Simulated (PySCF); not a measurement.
GaH3, SMILES [GaH3]. Heavy atoms are numbered as in [GaH3:1]. Hydrogens are named by the atom that carries them.

Geometry: PBE0-D3(BJ)/def2-TZVPD. The isomer is the one that the SMILES or the coordinates give; other isomers of the formula were not compared.

The numbers are results of PySCF with PBE/def2-TZVPD, not measurements.

ESP charges are fitted to the potential on shells at 1.4 to 2.0 van der Waals radii. Atomic charges (e), one atom of each kind:

```tsv
atom	IAO	ESP fit	meta-Löwdin
Ga1 (GaH3)	[?]	0.64	0.17
H on Ga1	[?]	-0.21	-0.06
```

Fill in the missing entries. (Estimate from the structure and the level; the computed values follow.)


- Ga1 (GaH3), IAO: 0.37
- H on Ga1, IAO: -0.12
